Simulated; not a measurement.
Reactions of `B[SiH2]CF`.

Computed with an electronic-structure code on PBE0-D4/def2-TZVP structures; ΔE is electronic, products minus reactants. CCSD(T)/CBS adds triple-zeta CCSD(T) − MP2 to the extrapolated MP2 energy (def2 sets, frozen cores). This one scheme is used for every species. Functionals use def2-TZVPP. B3LYP here is the variant with VWN-RPA as its local correlation; programs differ in this. def2 core potentials past Kr. For Br, In outer-core shells are correlated without core-valence functions, which leaves a few kJ/mol of doubt a bond. Scalar relativity is left out up to krypton. Each species was taken in one conformer, which may not be the lowest.

| reaction | ωB97M-V (kJ/mol) | r2SCAN-D4 (kJ/mol) | B3LYP-D4 (kJ/mol) | CCSD(T)/CBS(def2) (kJ/mol) |
| --- | --- | --- | --- | --- |
| `B[SiH2]CF` + `OBCBr` → `FC[SiH2]CBr` + `BBO` | 11 | 15 | 12 | 13 |
| `B[SiH2]CF` + `OB[SiH3]` → `BOB[SiH3]` + `FC[SiH3]` | -133 | -126 | -133 | -131 |
| `B[SiH2]CF` + `N[SiH3]` → `B[SiH2]N[SiH3]` + `CF` | -73 | -72 | -76 | -77 |
| `B[SiH2]CF` + `[InH3]` → `B[SiH2][CH2][InH2]` + H–F | -99 | -101 | -92 | -125 |
| `B[SiH2]CF` + `C[SiH2]N[SiH3]` → `BN([SiH3])[SiH2]C` + `FC[SiH3]` | -156 | -151 | -155 | -153 |
| `B[SiH2]CF` + NH₃ → `B[SiH2]N` + `CF` | -62 | -61 | -63 | -63 |
| `B[SiH2]CF` + H₂O → `B[SiH2]O` + `CF` | -102 | -103 | -104 | -101 |
| `B[SiH2]CF` + `O[SiH3]` → `FC[SiH2]O[SiH3]` + BH₃ | -132 | -124 | -133 | -130 |

Largest T1 diagnostic: 0.014, for `OB[SiH3]`.

Wall-clock times of runs on species here (2 to 15 atoms): PBE0-D4/def2-TZVPP single point (22 runs), 0.15 to 6 s each on 2 to 4 threads, plus one NVIDIA H100 GPU for one of the runs; PBE0-D4/def2-TZVP vibrational analysis (19 runs), 0.8 s to 2.2 min each on 2 to 4 threads, plus one NVIDIA H100 GPU for one of the runs. They ran on various AMD EPYC, Arm Neoverse and Intel Xeon processors (where recorded). Some hosts and some GPUs were shared, and the program was a development build.
